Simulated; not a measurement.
Consider the cleavage of the Ga–P bond: `S[PH][GaH2]` + `F[SiH2]N[SiH3]` → `F[SiH2][N]([SiH3])[GaH2]` + `PS`.

Isolated molecules relaxed with PBE0-D4/def2-TZVP; ΔE leaves out vibrations. CBS: MP2 limit from def2 TZ/QZ plus the TZ coupled-cluster correction, frozen cores. This one scheme is used for every species. Functionals use def2-TZVPP. For Ga outer-core shells are correlated without core-valence functions, which leaves a few kJ/mol of doubt a bond. Scalar relativity is left out up to krypton. Each species was taken in one conformer, which may not be the lowest. Close contacts that the SMILES don't draw, and that count in the energies: Ga···S 2.53 Å in `S[PH][GaH2]`.

```
         level  ΔE (kJ/mol)
       PBE0-D4          8.5
 HF/def2-QZVPP        -24.8
MP2/def2-QZVPP         -3.9
 MP2/CBS(def2)         -1.7
```

What does CCSD(T)/CBS give? (An estimate is asked.)

The calculation gave: -1.7 kJ/mol. The listed levels differ from it by 10.2, -23.1, -2.2, 0.0 kJ/mol.

Largest T1 diagnostic among the species: 0.014.

From PBE to PBE0 (25 % exact exchange), in def2-TZVPP and without D4, ΔE moves by −4.5 kJ/mol. The D4 term adds −3.6 kJ/mol with B3LYP and −2.2 kJ/mol with PBE0; it sums over pairs of atoms, weighted by their polarisabilities, and B3LYP, whose exchange is more repulsive, gets the larger term. In def2-TZVPP, CCSD(T) changes the Hartree–Fock value by +17.4 kJ/mol (the triples alone add +3.7 kJ/mol) and MP2 changes it by +17.4 kJ/mol.

B3LYP here is the variant with VWN-RPA as its local correlation; programs differ in this.

CCSD(T)/CBS has its own doubt, a few kJ/mol and more with outer-core shells, so smaller differences from it don't rank the levels.

Wall-clock times of runs on species here (5 to 12 atoms): PBE0-D4/def2-TZVPP single point (4 runs), 1.1 to 13 s each on 2 threads, plus one NVIDIA H100 GPU for one of the runs; PBE0-D4/def2-TZVP vibrational analysis (3 runs), 20 to 46 s each on 2 threads, plus one NVIDIA H100 GPU for one of the runs. They ran on various AMD EPYC and Arm Neoverse processors. The hosts and some GPUs were shared with other jobs. The program was a development build.
